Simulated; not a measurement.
The numbers below are computed, except where a source is named.
Species: neutral bohrium. Configuration: [Rn] 5f14 6d5 7s2. Code: a radial shooting solver on a logarithmic mesh with Libxc functionals. Model: Dirac Kohn-Sham, PBE, spin-unpolarised, spherical densities, finite nucleus; open shells are shared between the two j in proportion to 2j + 1; Fermi nuclear charge, rms radius 5.97 fm (estimated from 0.836 A^(1/3) + 0.57 fm).

X-ray form factor f0, the Fourier transform of the density (f0(0) = 107):

sin(theta)/lambda (1/angstrom),f0 (electrons)
0.05,105.499
0.1,101.667
0.15,96.763
0.2,91.649
0.25,86.671
0.3,81.920
0.4,73.195
0.5,65.616
0.6,59.208
0.8,49.364
1,42.336
1.25,35.916
1.5,30.923
2,23.087

Cost: the calculation behind this took 0.32 s of wall time on one thread (processor not recorded).
